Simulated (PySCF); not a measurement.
F₂GaHS. Atoms are numbered in the order given.

```xyz
5

Ga    -0.0069     0.3070     0.0000
F     -1.4114     1.3302     0.0000
F      1.5267     1.1322     0.0000
S     -0.1279    -1.8575     0.0000
H      1.2224    -1.9593     0.0000
```

Geometry optimised at r2SCAN-D4/def2-SVP. The values are those of a single conformer.

Calculation: HF/def2-TZVPD in PySCF.

Mulliken values depend strongly on the basis, most of all with diffuse functions as here. Atomic charges (e):

```tsv
atom	IAO	Mulliken	meta-Löwdin
Ga1	___	1.16	1.32
F2	___	-0.45	-0.58
F3	___	-0.45	-0.59
S4	___	-0.53	-0.26
H5	___	0.27	0.10
```

### Question
What belongs in the gaps? (The exact figures need the calculation; the answer reports its results.)

### Answer

- Ga1, IAO: 1.40
- F2, IAO: -0.60
- F3, IAO: -0.61
- S4, IAO: -0.29
- H5, IAO: 0.10
